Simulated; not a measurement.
A set of 12 reactions (redistribution), with CCSD(T)/CBS values in kJ/mol:

```
                                                                                                                                               reaction      ΔE
                                                                                                `S[SiH2]BCl` + `BC[SiH2]F` → `BCBCl` + `F[SiH2][SiH2]S`   -12.7
                                                                                  `Cl[SiH2][ZnH]` + `CC[O][SnH3]` → `C[CH2][ZnH]` + `Cl[SiH2][O][SnH3]`  -166.5
                                                `[F][Sn]([F])([F])[O][SiH3]` + `[CH2]1[AlH][SiH2]1` → `[F][SnH]([F])[O][SiH3]` + `[F][Al]1[CH2][SiH2]1`  -150.0
                                                                                            `N[SiH2]C=O` + `O[SiH](S)Cl` → `O=C[SiH2]Cl` + `N[SiH](O)S`    -4.0
                                                                                                    `O=C=NB(F)Cl` + `C[Se]P` → `C[Se]B(F)Cl` + `O=C=NP`    64.6
`CC1=CC(C(F)(F)F)=[O+][Ti-]([F])([F])([Cl])[O]1` + `[CH3][Ga]([CH3])[SeH]` → `[F][Ti]([F])([Cl])[SeH]` + `CC1=CC(C(F)(F)F)=[O+][Ga-]([CH3])([CH3])[O]1`    22.6
                                                                            `N[SiH2]O[Si](N)(O)O` + `BC(C)(F)Cl` → `BC(F)(Cl)[SiH2]N` + `CO[Si](N)(O)O`   214.3
                                                                              `F[SiH](Cl)[NH][GeH3]` + `F[SiH2]F` → `F[SiH2]Cl` + `F[SiH](F)[NH][GeH3]`    -1.7
                                                                                                      `OBB[SiH3]` + `BOC(C)C` → `BOC(C)[SiH3]` + `CBBO`   -12.3
                                                                                          `BN[SiH2]Cl` + `C1=C[SiH2]O1` → `BN[SiH3]` + `ClC1=CO[SiH2]1`   179.6
                                                          `[NH2][Zr]([F])([Cl])[I]` + `[CH3][GeH2][Cl]` → `[NH2][Zr]([F])([Cl])[Cl]` + `[CH3][GeH2][I]`   -19.5
                                                                                                `C[SiH2][SiH2]O` + `BBCOC` → `BB[SiH2]C` + `COC[SiH2]O`     9.6
```

Program: an electronic-structure code. Geometries: PBE0-D4/def2-TZVP. ΔE: electronic, gas phase. CBS: MP2 limit from def2 TZ/QZ plus the TZ coupled-cluster correction, frozen cores. This one scheme is used for every species. DFT in def2-TZVPP. B3LYP here is the variant with VWN-RPA as its local correlation; programs differ in this. def2 core potentials past Kr. For Ga, Ge, I, Se, Sn, Ti, Zr outer-core shells are correlated without core-valence functions, which leaves a few kJ/mol of doubt a bond. Scalar relativity is left out up to krypton. One conformer a species, not always the lowest. Close contacts that the SMILES don't draw, and that count in the energies: Cl···B 2.08 Å in `BC(C)(F)Cl`; Cl···B 2.10 Å in `BC(F)(Cl)[SiH2]N`.

Give the mean, mean absolute and largest difference (level minus CCSD(T)/CBS, kJ/mol) for: r2SCAN-D4, PBE0-D4, B3LYP-D4, ωB97M-V, B2PLYP, PBE, r2SCAN, B3LYP, SCS-MP2/def2-TZVPP, CCSD/def2-TZVPP, CCSD(T)/def2-TZVPP, HF/def2-QZVPP, SCS-MP2/def2-QZVPP, HF/CBS(def2). (Estimate.)

The calculation gave: 
| level | mean | mean absolute | largest |
| --- | --- | --- | --- |
| r2SCAN-D4 | -0.1 | 2.8 | -8.0 |
| PBE0-D4 | 0.4 | 5.0 | 18.8 |
| B3LYP-D4 | -1.4 | 4.3 | 9.6 |
| ωB97M-V | -0.8 | 2.2 | -5.1 |
| B2PLYP | -1.7 | 3.4 | -15.9 |
| PBE | -0.3 | 7.6 | 28.0 |
| r2SCAN | 0.0 | 2.8 | 7.8 |
| B3LYP | -0.9 | 5.2 | 13.8 |
| SCS-MP2/def2-TZVPP | -2.7 | 4.6 | -21.2 |
| CCSD/def2-TZVPP | -0.2 | 1.8 | -5.1 |
| CCSD(T)/def2-TZVPP | -0.9 | 2.2 | -9.4 |
| HF/def2-QZVPP | 4.0 | 5.3 | 11.7 |
| SCS-MP2/def2-QZVPP | -2.1 | 3.6 | -16.2 |
| HF/CBS(def2) | 4.0 | 5.3 | 11.7 |

The largest T1 diagnostic in the set is 0.024, for `[F][Ti]([F])([Cl])[SeH]` (customary mark 0.02).

CCSD(T)/CBS is a level of theory with its own doubt, and the functionals carry their triple-zeta basis error, so these figures describe this set and don't rank the functionals.

Wall-clock times of runs on species here (5 to 23 atoms): PBE0-D4/def2-TZVPP single point (48 runs), 0.6 to 13 s each on 2 to 11 threads, plus one NVIDIA H100 GPU for 5 of the runs; r2SCAN-D4/def2-TZVPP single point (48 runs), 1.1 to 9.5 s each on 2 to 11 threads, plus one NVIDIA H100 GPU for 5 of the runs; wB97M-V/def2-TZVPP single point (48 runs), 2 to 21 s each on 2 to 11 threads, plus one NVIDIA H100 GPU for 5 of the runs; CCSD(T)/def2-QZVPP single point (2 runs), 11 to 14 s each on 2 to 4 threads, plus one NVIDIA H100 GPU for one of the runs; PBE0-D4/def2-TZVP relaxation (48 runs), 2.6 s to 2 min each on 2 to 11 threads, plus one NVIDIA H100 GPU for 5 of the runs; PBE0-D4/def2-TZVP vibrational analysis (38 runs), 4.1 s to 3.7 min each on 2 to 8 threads. They ran on various AMD EPYC, Arm Neoverse and Intel Xeon processors (where recorded). Some hosts and some GPUs were shared with other jobs. The program was a development build.
